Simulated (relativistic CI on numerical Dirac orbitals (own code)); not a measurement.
**Cm⁴⁺ (5f6) in a crystal field**

Calculated by Dirac-Coulomb-Breit CI, KLI orbitals optimised for each configuration, model QED (radiative potential, 1s self-energy scaled to tabulated hydrogen-like ionisation energies), valence Slater integrals scaled by 0.85, one configuration in a parametric crystal field (own radial code).

Field parameters in Wybourne normalisation. The field is a parameter set, without covalency.

S and J are read from ⟨S²⟩ = S(S + 1) and ⟨J²⟩ = J(J + 1) of each level; they are not fictitious spins.

D3h, B20 = 940, B40 = -2380, B60 = -500, B66 = 1650 cm⁻¹, the lowest 10 levels:

| E (cm⁻¹) | Degeneracy | S | J |
| --- | --- | --- | --- |
| 0.0 | 1 | 2.37 | 0.06 |
| 3329 | 2 | 2.65 | 1.02 |
| 3528 | 1 | 2.65 | 1.04 |
| 6507 | 2 | 2.80 | 2.02 |
| 6577 | 2 | 2.80 | 2.01 |
| 6931 | 1 | 2.80 | 2.02 |
| 9220 | 1 | 2.85 | 3.01 |
| 9394 | 1 | 2.85 | 3.03 |
| 9401 | 1 | 2.85 | 3.01 |
| 9414 | 2 | 2.85 | 3.03 |

C2v, B20 = -1660, B22 = -410, B40 = -1010, B42 = -100, B44 = 2300, B60 = -490, B62 = 950, B64 = -340, B66 = -1190 cm⁻¹, the lowest 16 levels:

```tsv
E (cm⁻¹)	Degeneracy	S	J
0.0	1	2.38	0.08
3131	1	2.66	1.04
3425	1	2.65	1.05
3615	1	2.65	1.03
6397	1	2.80	2.06
6416	1	2.80	2.05
6532	1	2.80	2.03
6598	1	2.80	2.04
7113	1	2.79	2.02
9201	1	2.85	3.06
9287	1	2.85	3.09
9331	1	2.85	3.04
9388	1	2.85	3.03
9431	1	2.85	3.07
9465	1	2.85	3.01
9606	1	2.85	3.02
```

The next free-ion level lies 3395 cm⁻¹ above the lowest; the ground level cannot split, and the field only mixes in higher J.

Levels of this model without a field, named by their leading LS term: 7F_0 0, 7F_1 3395, 7F_2 6623, 7F_3 9393, 7F_4 11753, 7F_5 13672, 7F_0 14784, 7F_6 14809 cm⁻¹.
